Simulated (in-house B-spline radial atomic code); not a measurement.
Configurations of Fr7+, with energies counted from [Xe] 4f14 5d10 6s2. Computed with a B-spline radial code for spherical atoms: Dirac-Hartree-Fock, average of configuration, Fermi nucleus of rms radius 5.6951 fm. Energies include first-order Breit, QED and recoil terms.

Occupations are held fixed; configurations that lie above the ionisation limit could autoionise.

```json
{"configuration": "[Xe] 4f14 5d10 5f1 6s1", "E - E(ref) (eV)": "37.618", "highest orbital": "5f7/2", "its <r> (bohr)": "1.582"}
{"configuration": "[Xe] 4f14 5d9 6s2 6p1", "E - E(ref) (eV)": "58.566", "highest orbital": "6p3/2", "its <r> (bohr)": "1.881"}
{"configuration": "[Xe] 4f14 5d10 6s1 9p1", "E - E(ref) (eV)": "83.655", "highest orbital": "9p3/2", "its <r> (bohr)": "7.419"}
{"configuration": "[Xe] 4f14 5d10 6s1 9d1", "E - E(ref) (eV)": "87.045", "highest orbital": "9d5/2", "its <r> (bohr)": "8.463"}
{"configuration": "[Xe] 4f14 5d9 6s2 6g1", "E - E(ref) (eV)": "123.18", "highest orbital": "6g7/2", "its <r> (bohr)": "5.2"}
{"configuration": "[Xe] 4f14 5d9 6s2 9s1", "E - E(ref) (eV)": "123.46", "highest orbital": "9s1/2", "its <r> (bohr)": "6.672"}
{"configuration": "[Xe] 4f14 5d9 6s2 9p1", "E - E(ref) (eV)": "125.9", "highest orbital": "9p3/2", "its <r> (bohr)": "7.376"}
{"configuration": "[Xe] 4f14 5d9 6s2 7g1", "E - E(ref) (eV)": "129.77", "highest orbital": "7g7/2", "its <r> (bohr)": "7.56"}
{"configuration": "[Kr] 4d10 4f14 5s2 5p5 5d10 6s2 6d1", "E - E(ref) (eV)": "184.55", "highest orbital": "6d5/2", "its <r> (bohr)": "2.339"}
{"configuration": "[Xe] 4f13 5d10 6s2 6p1", "E - E(ref) (eV)": "257.25", "highest orbital": "6p3/2", "its <r> (bohr)": "1.866"}
{"configuration": "[Xe] 4f13 5d10 6s2 10d1", "E - E(ref) (eV)": "333.26", "highest orbital": "10d5/2", "its <r> (bohr)": "11.13"}
{"configuration": "[Kr] 4d9 4f14 5s2 5p6 5d10 6s2 7p1", "E - E(ref) (eV)": "628.55", "highest orbital": "7p3/2", "its <r> (bohr)": "3.354"}
```

Order these further configurations by energy, lowest first.
A. [Kr] 4d9 4f14 5s2 5p6 5d10 6s2 7g1
B. [Kr] 4d10 4f14 5s2 5p5 5d10 6s2 8s1
C. [Xe] 4f14 5d9 5f1 6s2
D. [Xe] 4f13 5d10 6s2 8g1
E. [Xe] 4f14 5d10 6s1 8p1

E (74.357 eV), C (77.804 eV), B (212.11 eV), D (333.54 eV), A (659.39 eV).

How far above the reference does [Xe] 4f13 5d10 6s2 9d1 lie?

328.7 eV; its least bound orbital is 9d5/2 with <r> = 8.377 bohr.

How far above the reference does [Kr] 4d9 4f14 5s2 5p6 5d10 5g1 6s2 lie?

642.07 eV; its least bound orbital is 5g7/2 with <r> = 3.239 bohr.

How far above the reference does [Kr] 4d9 4f14 5s2 5p6 5d10 6s2 9s1 lie?

652.99 eV; its least bound orbital is 9s1/2 with <r> = 6.647 bohr.

One of these lies 620.2 eV from the reference. Which?
A. [Kr] 4d9 4f14 5s2 5p6 5d10 6s2 7s1
B. [Xe] 4f14 5d10 6s1 7f1
C. [Xe] 4f13 5d10 6s2 7d1
D. [Kr] 4d9 4f14 5s2 5p6 5d10 6s2 10f1

A.

Time and hardware: 25 timed runs behind this took 1.3 to 1.8 s of wall time each (median 1.5 s), on one thread (processor not recorded).
